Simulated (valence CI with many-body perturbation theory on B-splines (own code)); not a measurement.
## Energy levels of Lv65+

Computed by configuration interaction combined with many-body perturbation theory (CI+MBPT): five valence electrons over a frozen Dirac-Fock core [Kr] 4d10, a basis of 7 s, 7 p, 7 d, 7 f, 4 g, 2 h functions for each j, with the one-electron correlation potential Σ1, the two-electron term Σ2, the three-electron term Σ3, Breit, model QED; selected CI, second order for the rest, scaled by the run's own slope (own B-spline code, finite nucleus).

No measured spectrum was set against this ion. As an estimate, large intervals hold to a few tenths of a per cent, small ones and those within an open d or f shell to about a per cent. Among the levels kept, up to 970 cm⁻¹ of a level comes from second order outside the variational space, and about a tenth of that is noise between levels of different J, which matters for small intervals. Only levels of the ground parity were solved; by the run's estimate the other parity begins above the list, which can be wrong where configurations are misplaced. The start configuration was taken from a lighter ion of the sequence.

Levels 136 to 180 of 191, with energies above the lowest level, (4f5/2^5) J=5/2. "Leading %" is the weight of the configuration and term that name the level; weights of strongly mixed levels are sums over their largest components and can fall short. In the jj column 3d3/2^4 stands for four electrons in 3d with j = 3/2.

| No. | Configuration | Term | J | E (cm⁻¹) | Leading % | Second component | g | Leading jj |
| --- | --- | --- | --- | --- | --- | --- | --- | --- |
| 136 | 4f5 | 4F° | 3/2 | 1516100 | 46 | 16 % 4f5 2P° | 0.935 | 4f5/2^2 4f7/2^3 (98 %) |
| 137 | 4f5 | 2I° | 11/2 | 1519700 | 49 | 41 % 4f5 4G° | 1.061 | 4f5/2^2 4f7/2^3 (98 %) |
| 138 | 4f5 | 4G° | 5/2 | 1537600 | 26 | 26 % 4f5 4F° | 0.996 | 4f5/2^2 4f7/2^3 (96 %) |
| 139 | 4f5 | 2K° | 13/2 | 1539300 | 54 | 31 % 4f5 2I° | 0.995 | 4f5/2^2 4f7/2^3 (96 %) |
| 140 | 4f5 | 2P° | 1/2 | 1554300 | 50 | 45 % 4f5 4D° | 0.382 | 4f5/2^2 4f7/2^3 (89 %) |
| 141 | 4f5 | 2G° | 7/2 | 1558600 | 50 | 21 % 4f5 2F° | 1.029 | 4f5/2^2 4f7/2^3 (90 %) |
| 142 | 4f5 | 2K° | 15/2 | 1570500 | 76 | 14 % 4f5 2L° | 1.051 | 4f5/2^2 4f7/2^3 (96 %) |
| 143 | 4f5 | 2H° | 9/2 | 1571800 | 44 | 36 % 4f5 2G° | 1.025 | 4f5/2^2 4f7/2^3 (92 %) |
| 144 | 4f5 | 2F° | 5/2 | 1573000 | 73 | 11 % 4f5 2D° | 0.926 | 4f5/2^2 4f7/2^3 (84 %) |
| 145 | 4f5 | 4G° | 7/2 | 1579700 | 48 | 27 % 4f5 2F° | 1.036 | 4f5/2^2 4f7/2^3 (98 %) |
| 146 | 4f5 | 2D° | 3/2 | 1604300 | 49 | 20 % 4f5 4D° | 1.106 | 4f5/2^2 4f7/2^3 (79 %) |
| 147 | 4f5 | 2G° | 9/2 | 1652300 | 63 | 23 % 4f5 2H° | 1.067 | 4f5/2^2 4f7/2^3 (94 %) |
| 148 | 4f5 | 6H° | 15/2 | 1656400 | 32 | 26 % 4f5 2L° | 1.104 | 4f5/2 4f7/2^4 (96 %) |
| 149 | 4f5 | 4I° | 13/2 | 1662100 | 42 | 22 % 4f5 6H° | 1.094 | 4f5/2 4f7/2^4 (98 %) |
| 150 | 4f5 | 2H° | 11/2 | 1664100 | 69 | 13 % 4f5 4G° | 1.085 | 4f5/2^2 4f7/2^3 (92 %) |
| 151 | 4f5 | 2P° | 3/2 | 1665400 | 62 | 30 % 4f5 2D° | 1.140 | 4f5/2^2 4f7/2^3 (94 %) |
| 152 | 4f5 | 4K° | 17/2 | 1690500 | 46 | 23 % 4f5 2L° | 1.096 | 4f5/2 4f7/2^4 (100 %) |
| 153 | 4f5 | 4G° | 7/2 | 1698200 | 29 | 27 % 4f5 4F° | 1.026 | 4f5/2 4f7/2^4 (98 %) |
| 154 | 4f5 | 2N° | 21/2 | 1701600 | 50 | 33 % 4f5 4M° | 1.052 | 4f5/2 4f7/2^4 (99 %) |
| 155 | 4f5 | 2M° | 19/2 | 1702000 | 41 | 38 % 4f5 4L° | 1.073 | 4f5/2 4f7/2^4 (100 %) |
| 156 | 4f5 | 4G° | 11/2 | 1703600 | 36 | 20 % 4f5 2H° | 1.187 | 4f5/2 4f7/2^4 (95 %) |
| 157 | 4f5 | 2H° | 9/2 | 1708100 | 23 | 17 % 4f5 4F° | 1.078 | 4f5/2 4f7/2^4 (96 %) |
| 158 | 4f5 | 4D° | 1/2 | 1727300 | 52 | 23 % 4f5 2P° | 0.549 | 4f5/2 4f7/2^4 (94 %) |
| 159 | 4f5 | 4D° | 5/2 | 1735300 | 37 | 23 % 4f5 4F° | 1.247 | 4f5/2 4f7/2^4 (96 %) |
| 160 | 4f5 | 2I° | 13/2 | 1743100 | 41 | 29 % 4f5 4H° | 1.078 | 4f5/2 4f7/2^4 (98 %) |
| 161 | 4f5 | 4G° | 11/2 | 1750200 | 33 | 26 % 4f5 2I° | 1.075 | 4f5/2 4f7/2^4 (95 %) |
| 162 | 4f5 | 2F° | 7/2 | 1755700 | 54 | 19 % 4f5 2G° | 1.104 | 4f5/2 4f7/2^4 (53 %) |
| 163 | 4f5 | 2H° | 9/2 | 1761900 | 26 | 18 % 4f5 4G° | 1.027 | 4f5/2 4f7/2^4 (94 %) |
| 164 | 4f5 | 2K° | 15/2 | 1764100 | 50 | 27 % 4f5 2L° | 1.040 | 4f5/2 4f7/2^4 (97 %) |
| 165 | 4f5 | 2D° | 5/2 | 1768700 | 55 | 35 % 4f5 2F° | 1.047 | 4f5/2^2 4f7/2^3 (73 %) |
| 166 | 4f5 | 4F° | 3/2 | 1773400 | 25 | 23 % 4f5 2D° | 1.198 | 4f5/2 4f7/2^4 (95 %) |
| 167 | 4f5 | 2H° | 9/2 | 1780600 | 40 | 32 % 4f5 2G° | 0.997 | 4f5/2 4f7/2^4 (96 %) |
| 168 | 4f5 | 2F° | 5/2 | 1781500 | 40 | 32 % 4f5 2D° | 0.992 | 4f5/2 4f7/2^4 (82 %) |
| 169 | 4f5 | 2F° | 7/2 | 1790200 | 67 | 13 % 4f5 2G° | 1.098 | 4f5/2 4f7/2^4 (52 %) |
| 170 | 4f5 | 2D° | 3/2 | 1790200 | 36 | 35 % 4f5 2P° | 1.126 | 4f5/2 4f7/2^4 (96 %) |
| 171 | 4f5 | 2F° | 5/2 | 1797600 | 25 | 20 % 4f5 4G° | 1.122 | 4f5/2 4f7/2^4 (93 %) |
| 172 | 4f5 | 2H° | 11/2 | 1809700 | 52 | 17 % 4f5 2I° | 1.056 | 4f5/2 4f7/2^4 (98 %) |
| 173 | 4f5 | 2I° | 13/2 | 1815100 | 33 | 21 % 4f5 4I° | 1.061 | 4f5/2 4f7/2^4 (98 %) |
| 174 | 4f5 | 2F° | 7/2 | 1828100 | 22 | 19 % 4f5 4G° | 1.127 | 4f5/2 4f7/2^4 (93 %) |
| 175 | 4f5 | 4D° | 7/2 | 1863700 | 27 | 23 % 4f5 2G° | 1.110 | 4f5/2 4f7/2^4 (94 %) |
| 176 | 4f5 | 2L° | 17/2 | 1864600 | 54 | 23 % 4f5 2M° | 1.044 | 4f5/2 4f7/2^4 (98 %) |
| 177 | 4f5 | 2H° | 11/2 | 1865500 | 53 | 22 % 4f5 2I° | 1.052 | 4f5/2 4f7/2^4 (96 %) |
| 178 | 4f5 | 2I° | 13/2 | 1877300 | 46 | 28 % 4f5 2K° | 1.048 | 4f5/2 4f7/2^4 (98 %) |
| 179 | 4f5 | 4F° | 9/2 | 1884600 | 27 | 27 % 4f5 4G° | 1.137 | 4f5/2 4f7/2^4 (98 %) |
| 180 | 4f5 | 2K° | 15/2 | 1891800 | 49 | 19 % 4f5 2L° | 1.058 | 4f5/2 4f7/2^4 (97 %) |

Where two levels of one J and parity lie close, their mixing, g and order are uncertain.

The calculation behind this took 4.2 min on one thread of Intel Xeon at 2.3 GHz. The host was shared, so the time is rough.
